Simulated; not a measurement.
Reactions of C3H8AlN, SMILES `CC=[C](N)[AlH2]`.

Gas-phase electronic energies from the program, PBE0-D4/def2-TZVP geometries. CCSD(T)/CBS is the MP2 limit (def2-TZVPP, def2-QZVPP) plus CCSD(T) − MP2 in def2-TZVPP, frozen cores. This one scheme is used for every species, atoms too. Double bonds are as drawn, so ΔE can hold a change between cis and trans. Open shells (•) are unrestricted, without spin–orbit coupling. Spin–orbit coupling would lower the free atoms: a little for Al, C. One conformer a species, not always the lowest. Close contacts that the SMILES don't draw, and that count in the energies: S···Al 2.51 Å in `CC[SiH]([AlH2])S`.

```tsv
reaction	CCSD(T)/CBS(def2) (kcal/mol)
`C/C=[C](\N)[AlH2]` + `CC[SiH2]S` → `CC[SiH]([AlH2])S` + `C/C=C/N`	-0.1
`C/C=[C](\N)[AlH2]` + NH₃ → `[NH2][AlH2]` + `C/C=C/N`	-20.9
`C/C=[C](\N)[AlH2]` + `NCN` → `NC[NH][AlH2]` + `C/C=C/N`	-21.3
`C/C=[C](\N)[AlH2]` → `C=[N][AlH][CH2]C`	?
`C/C=[C](\N)[AlH2]` + `[CH2]1[NH][AlH]1` → `[AlH2][N]1[CH2][AlH]1` + `C/C=C/N`	-23.3
`C/C=[C](\N)[AlH2]` + HCl → `C/C=C(\N)Cl` + `[AlH3]`	?
`C/C=[C](\N)[AlH2]` + `C=O` → `N/[C]([AlH2])=C\C=O` + CH₄	-12.8
`C/C=[C](\N)[AlH2]` + `F[Si](F)(F)F` → `F[Si](F)(F)[AlH2]` + `C/C=C(\N)F`	55.2
`C/C=[C](\N)[AlH2]` + H₂ → `C=[C](N)[AlH2]` + CH₄	-13.8
`C/C=[C](\N)[AlH2]` → Al• + 3 C• + 8 H• + N•	?
```

(1) Fill in the missing values. (An estimate is asked.)

Largest T1 diagnostic: 0.018, for Al•.

Answers

(1) The program gave: `C/C=[C](\N)[AlH2]` → `C=[N][AlH][CH2]C`: -18.2 kcal/mol; `C/C=[C](\N)[AlH2]` + HCl → `C/C=C(\N)Cl` + `[AlH3]`: +16.1 kcal/mol; `C/C=[C](\N)[AlH2]` → Al• + 3 C• + 8 H• + N•: +1134.9 kcal/mol.

Wall-clock times of runs on species here (2 to 14 atoms): PBE0-D4/def2-TZVPP single point (22 runs), 0.05 to 6.5 s each; PBE0-D4/def2-TZVP relaxation (22 runs), 0.15 to 57 s each; MP2/def2-QZVPP single point (15 runs), 5.5 to 49 s each; CCSD(T)/def2-TZVPP single point (22 runs), 0.1 s to 19 min each. They ran on 2 to 4 threads of various AMD EPYC, Arm Neoverse and Intel Xeon processors (where recorded). Some hosts were shared with other jobs. The program was a development build.
